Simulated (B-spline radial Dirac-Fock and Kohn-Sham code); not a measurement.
**Magnetic form factor of the 5f shell of Pu⁴⁺**

System: Pu⁴⁺ in the configuration 1s2 2s2 2p6 3s2 3p6 3d10 4s2 4p6 4d10 4f14 5s2 5p6 5d10 5f4 6s2 6p6.

Level of theory: relativistic Hartree-Fock (Dirac-Fock) wave functions, averaged over the configuration; a B-spline atomic structure program. ⟨j_K⟩ is the integral of the 5f radial density with the spherical Bessel function j_K(4πsr), s = sin θ/λ.

Hund's rules give S = 2, L = 6, J = 4 for 5f4, so g = 0.600, and the dipole approximation is F = ⟨j0⟩ + C₂⟨j2⟩ with C₂ = (2 − g)/g = 2.333.

```csv
s (Å⁻¹),⟨j0⟩,⟨j2⟩,⟨j4⟩,⟨j6⟩,F (dipole),tabulated ⟨j0⟩
0,1.0000,0.0000,0.0000,0.0000,1.0000,0.9995
0.05,0.9683,0.0126,0.0001,0.0000,0.9977,0.9681
0.1,0.8797,0.0467,0.0010,0.0000,0.9886,0.8801
0.15,0.7509,0.0931,0.0046,0.0002,0.9681,0.7516
0.2,0.6030,0.1408,0.0124,0.0008,0.9315,0.6034
0.25,0.4556,0.1805,0.0245,0.0023,0.8768,0.4555
0.3,0.3227,0.2070,0.0400,0.0053,0.8057,0.3223
0.35,0.2121,0.2187,0.0570,0.0100,0.7224,0.2118
0.4,0.1260,0.2171,0.0736,0.0162,0.6325,0.1261
0.45,0.0633,0.2049,0.0880,0.0236,0.5415,0.0637
0.5,0.0207,0.1856,0.0992,0.0316,0.4538,0.0211
0.6,-0.0197,0.1371,0.1105,0.0473,0.3002,-0.0196
0.7,-0.0242,0.0892,0.1082,0.0597,0.1840,-0.0239
0.8,-0.0133,0.0506,0.0965,0.0669,0.1046,-0.0126
0.9,0.0009,0.0234,0.0800,0.0689,0.0556,0.0013
1,0.0130,0.0068,0.0622,0.0666,0.0289,0.0122
1.1,0.0209,-0.0017,0.0455,0.0610,0.0169,0.0189
1.2,0.0248,-0.0046,0.0311,0.0536,0.0140,0.0223
1.4,0.0236,-0.0017,0.0112,0.0370,0.0197,0.0245
1.6,0.0168,0.0045,0.0015,0.0222,0.0274,–
```

Radial moments of the shell: ⟨r²⟩ = 1.749, ⟨r⁴⟩ = 5.614, ⟨r⁶⟩ = 30.44 in powers of bohr. Tabulated ⟨j0⟩: the fit in Brown, International Tables for Crystallography C, 4.4.5, itself from free-ion calculations whose configuration may differ.
